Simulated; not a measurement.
Results of a calculation; reference values are marked as such.
Am89+, 6 electrons, occupied as [He] 2s2 2p2. Level of theory: Dirac Kohn-Sham, PBE, spin-unpolarised, spherical densities, point nucleus; open shells are shared between the two j in proportion to 2j + 1 (a radial shooting solver on a logarithmic mesh with Libxc functionals).

Unscreened Slater integrals over Kohn-Sham orbitals (cm^-1). Large and small components are both included.

integral,value
"F0(2p3/2,2p3/2)",3854000
"F2(2p3/2,2p3/2)",1835400
"F0(2p3/2,2p1/2)",4238800
"G2(2p3/2,2p1/2)",1718400
"F0(2p3/2,2s1/2)",3805800
"G1(2p3/2,2s1/2)",2148200
"F0(2p3/2,1s1/2)",5251000
"G1(2p3/2,1s1/2)",845720
"F0(2p1/2,2p1/2)",4822100
"F0(2p1/2,2s1/2)",4196400
"G1(2p1/2,2s1/2)",2025000
"F0(2p1/2,1s1/2)",6799600
"G1(2p1/2,1s1/2)",1063000
"F0(2s1/2,2s1/2)",3832300
"F0(2s1/2,1s1/2)",5667800
"G0(2s1/2,1s1/2)",785910
"F0(1s1/2,1s1/2)",1.6325e+07

The calculation behind this took 0.04 s (wall time) on one thread (processor not recorded).
